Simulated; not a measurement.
Effect of the nuclear size on neutral copernicium, [Rn] 5f14 6d10 7s2. All-electron calculation, Dirac Kohn-Sham, BLYP, spin-unpolarised, spherical densities, finite nucleus; Fermi nuclear charge, rms radius 6.07 fm. Program: a radial shooting solver on a logarithmic mesh with Libxc functionals. The rms radius is varied about that value; shifts are against it.

[
 {"rms radius (fm)": "5.2884", "total energy shift (eV)": "-657", "density at nucleus (e/bohr^3)": "3.979e+07", "1s1/2 shift (meV)": "-234000", "2s1/2 shift (meV)": "-49900", "6s1/2 shift (meV)": "-248", "6p1/2 shift (meV)": "-32.6", "7s1/2 shift (meV)": "-24.7", "6d5/2 shift (meV)": "9.84", "7p1/2 (empty) shift (meV)": "0.874"},
 {"rms radius (fm)": "5.7134", "total energy shift (eV)": "-301", "density at nucleus (e/bohr^3)": "3.703e+07", "1s1/2 shift (meV)": "-107000", "2s1/2 shift (meV)": "-22900", "6s1/2 shift (meV)": "-114", "6p1/2 shift (meV)": "-15.0", "7s1/2 shift (meV)": "-11.3", "6d5/2 shift (meV)": "4.51", "7p1/2 (empty) shift (meV)": "0.399"},
 {"rms radius (fm)": "6.0716", "total energy shift (eV)": "0", "density at nucleus (e/bohr^3)": "3.5e+07", "1s1/2 shift (meV)": "0.000", "2s1/2 shift (meV)": "0.000", "6s1/2 shift (meV)": "0.000", "6p1/2 shift (meV)": "0.000", "7s1/2 shift (meV)": "0.000", "6d5/2 shift (meV)": "0.000", "7p1/2 (empty) shift (meV)": "0.000"},
 {"rms radius (fm)": "6.6545", "total energy shift (eV)": "493", "density at nucleus (e/bohr^3)": "3.214e+07", "1s1/2 shift (meV)": "176000", "2s1/2 shift (meV)": "37400", "6s1/2 shift (meV)": "186", "6p1/2 shift (meV)": "24.7", "7s1/2 shift (meV)": "18.4", "6d5/2 shift (meV)": "-7.39", "7p1/2 (empty) shift (meV)": "-0.649"},
 {"rms radius (fm)": "6.9459", "total energy shift (eV)": "741", "density at nucleus (e/bohr^3)": "3.088e+07", "1s1/2 shift (meV)": "264000", "2s1/2 shift (meV)": "56100", "6s1/2 shift (meV)": "279", "6p1/2 shift (meV)": "37.1", "7s1/2 shift (meV)": "27.7", "6d5/2 shift (meV)": "-11.1", "7p1/2 (empty) shift (meV)": "-0.972"}
]

Slopes of the eigenvalues against <r^2> in GHz/fm^2, as finite differences over the two radii next to the reference (eigenvalue slopes, not the field-shift constants of lines): 1s1/2 5870000, 2s1/2 1250000, 6s1/2 6230, 6p1/2 823, 7s1/2 618, 6d5/2 -247, 7p1/2 (empty) -21.8.

Time and hardware: 5 timed runs behind this needed 0.21 s of wall time each, on one thread (processor not recorded).
